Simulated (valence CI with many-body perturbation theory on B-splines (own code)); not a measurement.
The numbers below are computed, except where a source is named.
# Lv¹⁰³⁺: magnetic and hyperfine properties of the levels

Level of theory: valence CI with perturbative core correlation (CI+MBPT): three valence electrons over a frozen Dirac-Fock core [Ne], a basis of 11 s, 11 p, 9 d, 7 f, 5 g, 2 h, 1 i functions for each j, with the one-electron correlation potential Σ1, the two-electron term Σ2, the three-electron term Σ3, Breit, model QED; selected CI, second order for the rest (own B-spline code, finite nucleus).

No measured spectrum was set against this ion. As an estimate, large intervals hold to a few tenths of a per cent, small ones and those within an open d or f shell to about a per cent. The start configuration was taken from a lighter ion of the sequence.

A/g_I is the dipole constant over the nuclear g factor μ/I (μ in nuclear magnetons, uniformly magnetised nucleus), B/Q the quadrupole constant per barn. Both hold the static response of the core; the bare values leave it out. Large factors of s and p1/2 electrons are usually good to 5 to 10 %; those of open d and f shells near neutrality can be off by tens of per cent, and small factors of p3/2, d and f electrons come from cancelling terms and can be off by a factor of two or in sign, in half-filled shells by more. B is blank for J = 1/2, where it vanishes, and for nearly pure S terms. Energies count from the lowest level.

Levels are named by their leading jj configuration (3d3/2^4 stands for four electrons in 3d with j = 3/2), which in mixed levels can hold well under half, so a name can repeat and another be missing. Letters in brackets count levels of one name in rising energy.

| Level | E (eV) | g | A/g_I (MHz) | A/g_I bare | B/Q (MHz/b) | B/Q bare |
| --- | --- | --- | --- | --- | --- | --- |
| (3s^2 3p1/2) J=1/2 | 0.0 | 0.607 | 4.25e+07 | 4.19e+07 |  |  |
| (3s 3p1/2^2) J=1/2 | 328.7 | 1.966 | 9.03e+07 | 8.87e+07 |  |  |
| (3s^2 3p3/2) J=3/2 | 3721.9 | 1.296 | 1120000 | 1110000 | 2620000 | 2600000 |
| (3s 3p1/2 3p3/2) J=3/2 [a] | 3988.5 | 1.563 | 1.43e+07 | 1.41e+07 | 2180000 | 2160000 |
| (3s 3p1/2 3p3/2) J=5/2 | 4021.6 | 1.291 | 2.72e+07 | 2.68e+07 | 2470000 | 2440000 |
| (3s 3p1/2 3p3/2) J=3/2 [b] | 4050.9 | 0.969 | 5500000 | 5440000 | 878000 | 873000 |
| (3s 3p1/2 3p3/2) J=1/2 | 4075.7 | 1.299 | -4.25e+07 | -4.18e+07 |  |  |
| (3s^2 3d3/2) J=3/2 | 4147.2 | 0.815 | 376000 | 414000 | 714000 | 718000 |
| (3s 3p1/2 3d3/2) J=3/2 [a] | 4354.8 | 0.624 | -4810000 | -4680000 | 712000 | 716000 |
| (3p1/2^2 3p3/2) J=3/2 | 4388.2 | 1.120 | 5550000 | 5480000 | 1780000 | 1770000 |
| (3s 3p1/2 3d3/2) J=5/2 | 4393.5 | 0.973 | 2.69e+07 | 2.65e+07 | 410000 | 420000 |
| (3s 3p1/2 3d3/2) J=1/2 | 4450.8 | 0.413 | -4.34e+07 | -4.26e+07 |  |  |
| (3s 3p1/2 3d3/2) J=3/2 [b] | 4474.6 | 1.221 | 1.89e+07 | 1.86e+07 | 743000 | 741000 |
| (3p1/2^2 3d3/2) J=3/2 | 4755.6 | 0.760 | 606000 | 624000 | 486000 | 495000 |
| (3s^2 3d5/2) J=5/2 | 4766.1 | 1.166 | 274000 | 284000 | 466000 | 464000 |
| (3s 3p1/2 3d5/2) J=5/2 [a] | 5038.3 | 1.331 | 7160000 | 7060000 | 436000 | 434000 |
| (3s 3p1/2 3d5/2) J=7/2 | 5067.3 | 1.199 | 1.92e+07 | 1.89e+07 | 313000 | 313000 |
| (3s 3p1/2 3d5/2) J=5/2 [b] | 5087.6 | 1.009 | 852000 | 874000 | 391000 | 390000 |
| (3s 3p1/2 3d5/2) J=3/2 | 5091.5 | 1.112 | -2.62e+07 | -2.57e+07 | 242000 | 242000 |
| (3p1/2^2 3d5/2) J=5/2 | 5431.8 | 1.166 | 186000 | 217000 | 401000 | 400000 |
| (3s 3p3/2^2) J=5/2 | 7731.5 | 1.422 | 1.90e+07 | 1.87e+07 | 166000 | 164000 |
| (3s 3p3/2^2) J=1/2 | 7799.6 | 1.934 | 9.06e+07 | 8.91e+07 |  |  |
| (3s 3p3/2^2) J=3/2 | 7811.3 | 1.167 | -1.68e+07 | -1.65e+07 | -136000 | -135000 |
| (3p1/2 3p3/2^2) J=5/2 | 8073.2 | 1.176 | 1.36e+07 | 1.34e+07 | 85200 | 84600 |
| (3p1/2 3p3/2^2) J=3/2 | 8089.4 | 1.416 | -720000 | -706000 | -132000 | -132000 |
| (3s 3p3/2 3d3/2) J=1/2 [a] | 8117.6 | 1.381 | 6.54e+07 | 6.43e+07 |  |  |
| (3s 3p3/2 3d3/2) J=3/2 [a] | 8122.8 | 1.210 | 2040000 | 2020000 | 144000 | 136000 |
| (3s 3p3/2 3d3/2) J=1/2 [b] | 8127.3 | 1.322 | 1.05e+07 | 1.04e+07 |  |  |
| (3s 3p3/2 3d3/2) J=7/2 | 8134.0 | 1.168 | 1.37e+07 | 1.34e+07 | 3090000 | 3080000 |
| (3s 3p3/2 3d3/2) J=5/2 [a] | 8138.1 | 1.113 | 3840000 | 3790000 | 1590000 | 1570000 |
| (3s 3p3/2 3d3/2) J=3/2 [b] | 8191.1 | 0.991 | 5030000 | 4980000 | -1280000 | -1270000 |
| (3s 3p3/2 3d3/2) J=5/2 [b] | 8206.7 | 0.982 | -1250000 | -1200000 | 1070000 | 1070000 |
| (3s 3p3/2 3d3/2) J=1/2 [c] | 8223.7 | 0.600 | 2.84e+07 | 2.80e+07 |  |  |
| (3p1/2 3p3/2 3d3/2) J=5/2 [a] | 8421.0 | 0.934 | 9420000 | 9280000 | -197000 | -192000 |
| (3p1/2 3p3/2 3d3/2) J=3/2 [a] | 8437.2 | 0.848 | 6010000 | 5940000 | -1460000 | -1440000 |
| (3p1/2 3p3/2 3d3/2) J=1/2 [a] | 8443.9 | 0.152 | 2.10e+07 | 2.07e+07 |  |  |
| (3p1/2 3p3/2 3d3/2) J=7/2 | 8451.0 | 0.974 | 6800000 | 6710000 | 3050000 | 3030000 |
| (3p1/2 3p3/2 3d3/2) J=3/2 [b] | 8495.2 | 0.914 | -8070000 | -7910000 | 186000 | 181000 |
| (3p1/2 3p3/2 3d3/2) J=5/2 [b] | 8497.2 | 1.077 | -42400 | -24500 | 2140000 | 2130000 |
| (3p1/2 3p3/2 3d3/2) J=1/2 [b] | 8505.4 | 1.690 | 2.53e+07 | 2.49e+07 |  |  |

Run time: the calculation behind this took 1.8 min on one thread of Intel Xeon at 2.6 GHz (Ice Lake). The host was shared with other jobs.
